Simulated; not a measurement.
Values are calculated unless marked as measured or tabulated.
Task: Ionisation of Th+, [Rn] 6d1 7s2, to Th2+, [Rn] 5f1 6d1, under several functionals. Scalar-relativistic Kohn-Sham, spin-polarised, spherical densities, finite nucleus; open shells are filled with parallel spins first (spin-orbit coupling, left out, can overturn this in heavy ions); a radial shooting solver on a logarithmic mesh with Libxc functionals. Known Delta-SCF values: PBEsol 11.659 eV; BP86 11.894 eV; LDA (Slater exchange, Perdew-Wang correlation) 12.009 eV. What does XLYP give, and what is its highest occupied eigenvalue?

Result: 11.966 eV by Delta-SCF; the 6d eigenvalue is -9.547 eV. NIST: 12.1 eV (measured).

Time and hardware: 12 timed runs behind this took 0.29 to 0.37 s of wall time each (median 0.33 s), on one thread (processor not recorded).
